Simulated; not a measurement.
The cerium ion Ce+, configuration [Xe] 4f1 5d1.5 6s0.5 (fractional occupations, a model configuration). Calculated with a radial shooting solver on a logarithmic mesh with Libxc functionals: non-relativistic Kohn-Sham, XLYP, spin-polarised, spherical densities, point nucleus; open shells are filled with parallel spins first (spin-orbit coupling, left out, can overturn this in heavy ions); relativity is left out, which matters for an element this heavy.

Unscreened Slater integrals over Kohn-Sham orbitals (cm^-1). They are taken over the spin-up orbitals.

integral,value
"F0(6s,6s)",47374
"F0(6s,5d)",54805
"G2(6s,5d)",14888
"F0(6s,4f)",61494
"G3(6s,4f)",2408.3
"F0(6s,5p)",58667
"G1(6s,5p)",4346.5
"F0(5d,5d)",73526
"F2(5d,5d)",37697
"F4(5d,5d)",24691
"F0(5d,4f)",94319
"F2(5d,4f)",24749
"F4(5d,4f)",12388
"G1(5d,4f)",12978
"G3(5d,4f)",10083
"G5(5d,4f)",7584.6
"F0(5d,5p)",86313
"F2(5d,5p)",40828
"G1(5d,5p)",47527
"G3(5d,5p)",29203
"F0(4f,4f)",198140
"F2(4f,4f)",92794
"F4(4f,4f)",57944
"F6(4f,4f)",41608
"F0(4f,5p)",131000
"F2(4f,5p)",47192
"G2(4f,5p)",25942
"G4(4f,5p)",19833
"F0(5p,5p)",110380
"F2(5p,5p)",59467

Derived for the open shells (J is the average intra-shell exchange parameter used in DFT+U). 4f: F4/F2 = 0.624, F6/F2 = 0.448, J = (286 F2 + 195 F4 + 250 F6)/6435 = 7497 cm^-1. 5d: Racah B = F2/49 - 5 F4/441 = 489.4 cm^-1, C = 35 F4/441 = 1960 cm^-1, C/B = 4.00, F4/F2 = 0.655, J = (F2 + F4)/14 = 4456 cm^-1.

Cost: the run behind this took 0.22 s of wall time on one thread (processor not recorded).
